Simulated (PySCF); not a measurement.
BP86 on Po⁻ (polonium, charge -1), [Xe] 4f14 5d10 6s2 6p5, 2P determinant. Calculation: PySCF 2.14, in aug-cc-pVTZ-PP with ECP60MDF (6s5p4d2f, 55 functions); scalar relativity through the core potential.

```
cycle= 1 E= -238.024620685697  delta_E= -0.012  |g|= 0.0149  |ddm|= 0.543
cycle= 2 E= -238.024602451485  delta_E= 1.82e-05  |g|= 0.0186  |ddm|= 0.0853
cycle= 3 E= -238.024852571465  delta_E= -0.00025  |g|= 0.00241  |ddm|= 0.0475
cycle= 4 E= -238.024855276167  delta_E= -2.7e-06  |g|= 0.000283  |ddm|= 0.00381
cycle= 5 E= -238.024855388147  delta_E= -1.12e-07  |g|= 0.000113  |ddm|= 0.00161
cycle= 6 E= -238.024855404337  delta_E= -1.62e-08  |g|= 5.23e-06  |ddm|= 0.000411
cycle= 7 E= -238.024855404378  delta_E= -4.11e-11  |g|= 4.86e-07  |ddm|= 3.13e-05
converged SCF energy = -238.024855404378  <S^2> = 0.75325166  2S+1 = 2.003249
```

Highest occupied orbital energy: 0.607 eV; ⟨L²⟩ = 2.03; populations by l: s 4.00, p 11.00, d 10.00, f 0.00.

(1) Can this result be used?

## Answers

(1) With care. Self-consistency was reached. Energies and moments cover only the electrons outside the core potential. Spin-orbit coupling, absent here, splits the open shell strongly. At BP86 the highest occupied level has a positive energy, so only the finite basis holds that electron; in a semilocal or global hybrid functional this comes from self-interaction and does not mean that the real anion is unbound.
